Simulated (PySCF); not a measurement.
The vertical singlet excitations below were computed for one of the candidates. Method: PySCF 2.14.0, density-fitted response routines, TDDFT PBE0/def2-SVPD, vertical, gas phase, core orbitals frozen in the response. Geometries: GFN2-xTB, one conformer each.

| state | λ (nm) | f |
| --- | --- | --- |
| S1 | 195.7 | 0.040 |
| S2 | 188.1 | 0.011 |
| S3 | 186.2 | 0.036 |
| S4 | 176.8 | 0.025 |
| S5 | 175.2 | 0.0015 |
| S6 | 173.7 | 0.022 |
| S7 | 170.7 | 0.169 |
| S8 | 169.3 | 0.033 |

Triplets computed (Tamm–Dancoff): 4.28, 5.91, 5.97 eV.

Orbital energies (eV): HOMO-3 -8.79, HOMO-2 -8.61, HOMO-1 -8.49, HOMO -7.99, LUMO -0.71, LUMO+1 0.00, LUMO+2 0.56.

Question: Which structure fits?
A. `C=C[SiH2][C@@H](Cl)CCl`
B. `[SiH3]n1cccc1`
C. `C=N[SiH2]n1cccc1`

Answer: A. Its S1, at 6.34 eV, is the highest among the candidates; the nearest of the others has S1 at 5.34 eV. S1 is HOMO→LUMO (68%), HOMO-1→LUMO (23%). Löwdin shares by element: HOMO carbon 49% or more, chlorine 24% or more (atoms not listed hold the other 27%); LUMO carbon 64% or more, silicon 10%, hydrogen 5% or more (atoms not listed hold the other 21%). At the same level the other candidates give, for their lowest levels:
- `[SiH3]n1cccc1`: 232 nm (f 0.000); 205 nm (f 0.019); 203 nm (f 0.002); 200 nm (f 0.013); 200 nm (f 0.021); T1 4.23 eV; HOMO -6.26, LUMO 0.15 eV
- `C=N[SiH2]n1cccc1`: 313 nm (f 0.001); 302 nm (f 0.001); 250 nm (f 0.013); 226 nm (f 0.004); 212 nm (f 0.006); T1 3.39 eV; HOMO -6.09, LUMO -1.22 eV

Conformer computed: `[CH2:1]=[CH:2][SiH2:3][C@@H:4]([Cl:5])[CH2:6][Cl:7]`: C1–C2–Si3–C4 -107°, C2–Si3–C4–Cl5 -72°, Si3–C4–C6–Cl7 57°.

Run times: 3 timed runs behind this (TDDFT PBE0/def2-SVPD; inputs of 13 to 16 atoms) took 16 to 86 s of wall time each, on one thread of Arm Neoverse N1 (where recorded). Some hosts were shared, so the times are rough.
